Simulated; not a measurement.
A set of 12 reactions (group exchange), with CCSD(T)/CBS values in kJ/mol:

```tsv
reaction	ΔE
`CC(C)(C)[CH2][In]([Cl])[Cl]` + `C[SiH](C)C` → `C[Si](C)(C)[CH2][In]([Cl])[Cl]` + `CC(C)C`	-51.9
`CC[SiH]1CO1` + `[SnH4]` → `[SnH3][SiH]1CO1` + `CC`	-31.5
`C#[C][Zr]([F])([F])[Cl]` + `CCCCSC` → `C[S][Zr]([F])([F])[Cl]` + `C#CCCCC`	-84.8
`O[SiH2]B([SiH3])[SiH3]` + `[CH3][SnH3]` → `O[SiH2][CH2][SnH3]` + `[SiH3]B[SiH3]`	-14.9
`O[BH][SnH2][OH]` + `C=S` → `[BH2][SnH2][OH]` + `OC=S`	169.1
`F/C=C/C(F)(F)F` + `CF` → `FCC(F)(F)F` + `C=CF`	-2.2
`CC(=O)CC(=O)C(F)(F)F` + `CCC` → `CC(=O)CC(=O)C(C)C` + `FC(F)F`	-37.6
`S[SiH](Cl)[SeH]` + `CCN` → `CC(N)[SeH]` + `S[SiH2]Cl`	103.7
`O=C(O)CCO` + `[GaH3]` → `O=C(O)[CH2][GaH2]` + CH₃OH	-36.1
`C#CC(C)[SiH3]` + `C=N[SiH2]N` → `C=N[SiH](N)[SiH3]` + `C#CCC`	-2.6
`[NH2][Sn]([F])([F])[Cl]` + CH₄ → `[CH3][Sn]([F])([F])[Cl]` + NH₃	-0.3
`CCCC(=O)OCC` + `CCCl` → `CCOC(=O)CCCCl` + `CC`	-3.0
```

Isolated molecules relaxed with PBE0-D4/def2-TZVP; ΔE leaves out vibrations. CCSD(T)/CBS is the MP2 limit (def2-TZVPP, def2-QZVPP) plus CCSD(T) − MP2 in def2-TZVPP, frozen cores. This one scheme is used for every species. DFT in def2-TZVPP. B3LYP here is the variant with VWN-RPA as its local correlation; programs differ in this. Elements past krypton have def2 core potentials. For Ga, In, Se, Sn, Zr outer-core shells are correlated without core-valence functions, which leaves a few kJ/mol of doubt a bond. Scalar relativity is left out up to krypton. Each species was taken in one conformer, which may not be the lowest. Close contacts that the SMILES don't draw, and that count in the energies: H···Zr 2.61 Å in `C[S][Zr]([F])([F])[Cl]`; Ga···O 2.50 Å in `O=C(O)[CH2][GaH2]`.

Q: Give the mean, mean absolute and largest difference (level minus CCSD(T)/CBS, kJ/mol) for: PBE-D4, B3LYP-D4, ωB97M-V, B2PLYP, PBE, r2SCAN, PBE0, MP2/def2-TZVPP, SCS-MP2/def2-TZVPP, CCSD/def2-TZVPP, CCSD(T)/def2-TZVPP, HF/def2-QZVPP, MP2/def2-QZVPP, HF/CBS(def2). (Best estimate.)

A: The calculation gave: 
```
             level  mean  mean absolute  largest
            PBE-D4  -1.5            5.5    -18.6
          B3LYP-D4   0.2            3.3     -9.8
           ωB97M-V   1.7            3.0      9.5
            B2PLYP   0.5            2.5     -6.6
               PBE  -1.5            6.2    -19.1
            r2SCAN  -0.7            4.7    -17.9
              PBE0  -1.0            5.5    -15.2
    MP2/def2-TZVPP   0.2            3.3      8.7
SCS-MP2/def2-TZVPP   1.4            3.5      7.6
   CCSD/def2-TZVPP   1.2            2.3      7.1
CCSD(T)/def2-TZVPP   0.9            2.2     -6.5
     HF/def2-QZVPP   2.5            7.0     21.2
    MP2/def2-QZVPP  -0.4            2.9      8.7
      HF/CBS(def2)   2.5            7.1     21.3
```

The largest T1 diagnostic in the set is 0.018, for `OC=S` (customary mark 0.02).

CCSD(T)/CBS is a level of theory with its own doubt, and the functionals carry their triple-zeta basis error, so these figures describe this set and don't rank the functionals.

Wall times of runs on species here (4 to 21 atoms): PBE-D4/def2-TZVPP single point (47 runs), 0.3 to 7.5 s each on 2 to 4 threads, plus one NVIDIA H100 GPU for 9 of the runs; B3LYP-D4/def2-TZVPP single point (47 runs), 0.4 to 23 s each on 2 to 4 threads, plus one NVIDIA H100 GPU for 9 of the runs; wB97M-V/def2-TZVPP single point (47 runs), 0.9 to 20 s each on 2 to 4 threads, plus one NVIDIA H100 GPU for 9 of the runs; MP2/def2-QZVPP single point (37 runs), 2.4 to 44 s each on 2 to 4 threads, plus one NVIDIA H100 GPU for 11 of the runs; CCSD(T)/def2-QZVPP single point (10 runs), 3.9 s to 4.8 min each on 2 to 4 threads, plus one NVIDIA H100 GPU for one of the runs; PBE0-D4/def2-TZVP vibrational analysis (37 runs), 1.7 s to 4.7 min each on 2 to 4 threads, plus one NVIDIA H100 GPU for 4 of the runs. They ran on various AMD EPYC, Arm Neoverse and Intel Xeon processors (where recorded). Some hosts and some GPUs were shared, and the program was a development build.
